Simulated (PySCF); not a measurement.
## At³⁺: ionisation energy

At³⁺ [Xe] 4f14 5d10 6s2 6p2 [6p1/2^2, M_J = 0] → At⁴⁺ [Xe] 4f14 5d10 6s2 6p1 [6p1/2^1, M_J = 1/2], as a difference of total energies. All numbers are calculated (PySCF 2.14, the two-component X2C-1e Hamiltonian, in x2c-TZVPall-2c). Correlated levels: [Kr] 4d10 4f14 frozen; the 24 highest virtual spinors dropped. "Screened" scales the spin-orbit matrix elements by Boettger's factors to mimic the two-electron term; Breit and QED terms are absent.

```csv
method,ionisation energy (eV)
GHF (spin-free),37.138
GMP2 (spin-free),37.773
GHF (screened spin-orbit),38.590
GMP2 (screened spin-orbit),39.416
```

The spin-free rows relax to the high-spin LS determinant and lack the spin-orbit shift.

Errors of the correlated levels include the incompleteness of this basis and the frozen core.

The labels give the starting determinants; with spin-orbit coupling the two ends relaxed to ⟨J²⟩ = 0.00, ⟨L²⟩ = 1.53, ⟨S²⟩ = 1.53 and ⟨J²⟩ = 0.76, ⟨L²⟩ = 2.22, ⟨S²⟩ = 0.96.

Problem. Which method comes closest to the reference value, and which is furthest?

Solution. The reference is 39.65 eV (semi-empirical (NIST evaluation); NIST Atomic Spectra Database, ionization energies). Closest: GMP2 (screened spin-orbit) (error -0.234 eV); furthest: GHF (spin-free) (error -2.512 eV).
